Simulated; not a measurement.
Md2+, configuration [Rn] 5f13.

Calculated with a radial shooting solver on a logarithmic mesh with Libxc functionals: scalar-relativistic Kohn-Sham, PBEsol, spin-polarised, spherical densities, point nucleus; open shells are filled with parallel spins first (spin-orbit coupling, left out, can overturn this in heavy ions); hard spherical wall at 3.5 bohr.

Energy parts (eV):
| part | energy |
|---|---|
| total | -969946.38 |
| kinetic | 1199422.46 |
| electron-nucleus | -2509218.71 |
| Hartree | 354904.81 |
| exchange-correlation | -15054.93 |

Orbitals (lengths in bohr, moments of r in powers of bohr):
| orbital | occ. | eigenvalue (eV) | <r^4> | <1/r> | <r^2> |
|---|---|---|---|---|---|
| 1s up | 1 | -146658.5 | 1.159e-07 | 148.1 | 0.0001976 |
| 1s down | 1 | -146658.5 | 1.159e-07 | 148.1 | 0.0001976 |
| 2s up | 1 | -28463.46 | 0.00001512 | 34.90 | 0.002918 |
| 2s down | 1 | -28463.45 | 0.00001512 | 34.90 | 0.002918 |
| 2p up | 3 | -22703.16 | 0.00001547 | 27.26 | 0.002775 |
| 2p down | 3 | -22703.16 | 0.00001547 | 27.26 | 0.002775 |
| 3s up | 1 | -7399.354 | 0.0005328 | 12.70 | 0.01876 |
| 3s down | 1 | -7399.209 | 0.0005328 | 12.70 | 0.01876 |
| 3p up | 3 | -5836.235 | 0.0006942 | 10.60 | 0.02106 |
| 3p down | 3 | -5836.079 | 0.0006942 | 10.60 | 0.02106 |
| 3d up | 5 | -4687.059 | 0.0005442 | 9.711 | 0.01770 |
| 3d down | 5 | -4686.934 | 0.0005442 | 9.711 | 0.01770 |
| 4s up | 1 | -1989.797 | 0.01029 | 5.562 | 0.08496 |
| 4s down | 1 | -1989.699 | 0.01029 | 5.562 | 0.08496 |
| 4p up | 3 | -1482.179 | 0.01519 | 4.738 | 0.1024 |
| 4p down | 3 | -1482.095 | 0.01519 | 4.738 | 0.1024 |
| 4d up | 5 | -1044.390 | 0.01862 | 4.272 | 0.1106 |
| 4d down | 5 | -1044.295 | 0.01862 | 4.272 | 0.1106 |
| 4f up | 7 | -604.3547 | 0.01868 | 3.932 | 0.1041 |
| 4f down | 7 | -604.2115 | 0.01867 | 3.932 | 0.1041 |
| 5s up | 1 | -467.3777 | 0.1656 | 2.580 | 0.3446 |
| 5s down | 1 | -466.9512 | 0.1654 | 2.581 | 0.3444 |
| 5p up | 3 | -304.2287 | 0.2863 | 2.177 | 0.4488 |
| 5p down | 3 | -303.6948 | 0.2860 | 2.178 | 0.4485 |
| 5d up | 5 | -153.7167 | 0.5525 | 1.828 | 0.6058 |
| 5d down | 5 | -153.1123 | 0.5524 | 1.828 | 0.6056 |
| 5f up | 7 | -17.9195 | 3.403 | 1.256 | 1.343 |
| 5f down | 6 | -17.3507 | 3.457 | 1.254 | 1.353 |
| 6s up | 1 | -75.0360 | 4.071 | 1.082 | 1.685 |
| 6s down | 1 | -74.5295 | 4.095 | 1.080 | 1.690 |
| 6p up | 3 | -38.1310 | 9.589 | 0.8326 | 2.619 |
| 6p down | 3 | -37.7757 | 9.660 | 0.8304 | 2.629 |
| 6d up | 0 | -6.5838 | 20.85 | 0.6306 | 4.045 |
| 6d down | 0 | -6.3756 | 20.95 | 0.6291 | 4.056 |
| 7s up | 0 | -2.5143 | 32.04 | 0.6033 | 5.105 |
| 7s down | 0 | -2.3398 | 32.09 | 0.6034 | 5.109 |
| 7p up | 0 | 16.1266 | 36.13 | 0.6279 | 5.302 |
| 7p down | 0 | 16.3218 | 36.14 | 0.6284 | 5.300 |

The highest occupied level is 5f down at -17.351 eV. The density falls to 0.001 e/bohr^3 at r = 3.14 bohr. The pressure on the wall is 86.1 GPa.

The run behind this needed 0.4 s (wall time) on one thread (processor not recorded).
